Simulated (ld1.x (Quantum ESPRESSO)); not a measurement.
# Building the TM semilocal potential for U (Z = 92) (PBE, scalar-relativistic).

The input file (ld1.x (Quantum ESPRESSO) 7.5):

```
&input
   title='U', zed=92., rel=1, dft='PBE', iswitch=3,
   config='[Rn] 5f3 6d1 7s1.75 7p0.25',
   nld=4, rlderiv=4.55, eminld=-6.0, emaxld=5.0, deld=0.02
 /
 &inputp
   pseudotype=1, tm=.true., lloc=1,
   nlcc=.false.,
   file_pseudopw='U.pp', file_wfcaegen='ae.wfc', file_wfcncgen='nc.wfc'
 /
4
6S  1  0   2.00   0.00  2.55  2.55  0.0
6D  3  2   1.00   0.00  4.20  4.20  0.0
5F  4  3   3.00   0.00  1.00  1.00  0.0
6P  2  1   6.00   0.00  3.00  3.00  0.0
 &test
   configts(1)='5f3 6s2 6p6 6d1 7s1.75 7p0.25'
 /
```

Command:

```bash
ld1.x < U.in > U.out
```

Resulting log (shortened: banner, matrices, multipoles, cross overlaps and the repeated all-electron block are left out):

```
[... start of the log left out ...]
     Computing logarithmic derivative in   4.52438
     Computing the partial wave expansion
     R is outside the sphere for l=    0 j= 0.00
       no projector for channel:   1
     R is outside the sphere for l=    2 j= 0.00
     R is outside the sphere for l=    3 j= 0.00

     ---------------------- Testing the pseudopotential ----------------------

     U
     scalar relativistic calculation

     atomic number is 92.00   valence charge is 14.00
     dft =PBE   lsd =0 sic =0 latt =0  beta=0.20 tr2=1.0E-14
     mesh =1291 r(mesh) =  99.80432 xmin = -7.00 dx = 0.01250

     n l     nl             e AE (Ry)        e PS (Ry)    De AE-PS (Ry)
     4 3     5F   1( 3.00)       -0.27188       -0.00000       -0.27188  !
     1 0     6S   1( 2.00)       -3.54448       -0.00000       -3.54448  !
     2 1     6P   1( 6.00)       -1.73477       -0.00000       -1.73477  !
     3 2     6D   1( 1.00)       -0.19168       -0.00000       -0.19168  !
     2 0     7S   1( 1.75)       -0.32796       -0.00000       -0.32796  !
     3 1     7P   1( 0.25)       -0.09758       -0.00000       -0.09758  !

     eps = 2.2E-01  iter =201

     Etot =  -55958.073534 Ry,  -27979.036767 Ha, -761348.376263 eV
     Etotps =   -39.057575 Ry,     -19.528787 Ha,    -531.405374 eV

     Ekin =      58.384408 Ry,      29.192204 Ha,     794.360342 eV
     Encl =    -124.651825 Ry,     -62.325912 Ha,   -1695.974478 eV
     Ehrt =      41.215242 Ry,      20.607621 Ha,     560.761939 eV
     Ecxc =      -7.642429 Ry,      -3.821214 Ha,    -103.980544 eV
     Epseu=      -6.362971 Ry,      -3.181486 Ha,     -86.572634 eV

     ---------------------- End of pseudopotential test ----------------------
```

The run took about 3 s on one core of a shared server CPU.
